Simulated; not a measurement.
Reactions of `FB[Si](F)(F)F`.

Isolated molecules relaxed with PBE0-D4/def2-TZVP; ΔE leaves out vibrations. CCSD(T)/CBS is the MP2 limit (def2-TZVPP, def2-QZVPP) plus CCSD(T) − MP2 in def2-TZVPP, frozen cores. This one scheme is used for every species. Functionals use def2-TZVPP. For As, Se outer-core shells are correlated without core-valence functions, which leaves a few kJ/mol of doubt a bond. Scalar relativity is left out up to krypton. One conformer a species, not always the lowest.

```csv
reaction,CCSD(T)/CBS(def2) (kcal/mol)
`FB[Si](F)(F)F` + `C=CC[SiH2]Cl` → `FB[SiH2]Cl` + `C=CC[Si](F)(F)F`,-2.6
`FB[Si](F)(F)F` + `CN[SiH](O)O` → `O[SiH](O)N[Si](F)(F)F` + `CBF`,?
`FB[Si](F)(F)F` + arsine → `FB[AsH2]` + `F[SiH](F)F`,?
`FB[Si](F)(F)F` + H₂Se → `F[Si](F)(F)[SeH]` + `BF`,?
`FB[Si](F)(F)F` + H₂ → `B[Si](F)(F)F` + H–F,26.6
`FB[Si](F)(F)F` + H–F → silicon tetrafluoride + `BF`,-43.1
`FB[Si](F)(F)F` + HCl → `F[Si](F)(F)BCl` + H–F,8.3
`FB[Si](F)(F)F` + `BO` → `BOBF` + `F[SiH](F)F`,-38.8
`FB[Si](F)(F)F` + CH₄ → `CB[Si](F)(F)F` + H–F,29.5
`FB[Si](F)(F)F` → `FBF` + `F[Si]F`,24.7
```

(1) Fill in the missing values. (Best estimate.)

Largest T1 diagnostic: 0.015, for `F[Si]F`.

## Answers

(1) The program gave: `FB[Si](F)(F)F` + `CN[SiH](O)O` → `O[SiH](O)N[Si](F)(F)F` + `CBF`: -52.6 kcal/mol; `FB[Si](F)(F)F` + arsine → `FB[AsH2]` + `F[SiH](F)F`: -12.4 kcal/mol; `FB[Si](F)(F)F` + H₂Se → `F[Si](F)(F)[SeH]` + `BF`: -21.6 kcal/mol.

Wall times of runs on species here: PBE0-D4/def2-TZVP vibrational analysis (24 runs), 0.15 s to 4.2 min each. They ran on 2 to 4 threads of various AMD EPYC, Arm Neoverse and Intel Xeon processors (where recorded), plus one NVIDIA H100 GPU for one of the runs. Some shared hosts and GPUs; development build.
